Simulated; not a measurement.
Bk36+, 61 electrons, occupied as [Kr] 4d10 4f14 5s1.

Calculated with a radial shooting solver on a logarithmic mesh with Libxc functionals: Dirac Kohn-Sham, PBE, spin-unpolarised, spherical densities, point nucleus.

Energy parts (eV):
total: -859696.70
kinetic: 1093762.77
electron-nucleus: -2181813.13
Hartree: 241492.25
exchange-correlation: -13138.59

Orbitals (lengths in bohr, moments of r in powers of bohr; <r^-3> diverges for s and p1/2; r(max) is where P^2 peaks):
orbital,occ.,eigenvalue (eV),<r^4>,<r^-3>,<r^2>,r(max)
1s1/2,2,-133213.9,1.462e-07,-,0.0002238,0.007332
2s1/2,2,-26342.47,0.00001927,-,0.003268,0.04462
2p1/2,2,-25476.99,0.00001085,-,0.002226,0.03136
2p3/2,4,-20468.94,0.00002253,42960,0.003384,0.04097
3s1/2,2,-7606.040,0.0006802,-,0.02113,0.1262
3p1/2,2,-7215.512,0.0005713,-,0.01888,0.1165
3p3/2,4,-6040.443,0.0009691,10960,0.02489,0.1354
3d3/2,4,-5441.660,0.0006022,1964,0.01852,0.1036
3d5/2,6,-5210.404,0.0006979,1463,0.02009,0.1085
4s1/2,2,-2800.866,0.01290,-,0.09522,0.2790
4p1/2,2,-2622.017,0.01287,-,0.09407,0.2744
4p3/2,4,-2298.859,0.02014,3079,0.1184,0.3095
4d3/2,4,-2020.064,0.01977,529.0,0.1146,0.2956
4d5/2,6,-1960.607,0.02219,384.1,0.1217,0.3053
4f5/2,6,-1595.320,0.01927,100.4,0.1076,0.2541
4f7/2,8,-1578.536,0.02028,93.47,0.1106,0.2582
5s1/2,1,-1385.244,0.1526,-,0.3361,0.5462

The highest occupied level is 5s1/2 at -1385.2 eV. Summed over all electrons, <r^2> = 4.306 bohr^2, which gives a Langevin (diamagnetic) susceptibility term of -3.41 x 10^-6 cm^3/mol. For comparison, the ionisation energy in NIST's Atomic Spectra Database is 1410 eV (theoretical). In exact Kohn-Sham theory the highest level is minus the ionisation energy, but local and semilocal functionals leave it too shallow, through self-interaction and a potential that decays too fast; potentials with the right tail come closer.

Beside tabulated values, note that spin-unpolarised runs miss the spin-polarisation part of the exchange energy of open shells.

Timing: the run behind this took 0.12 s of wall time on one thread (processor not recorded).
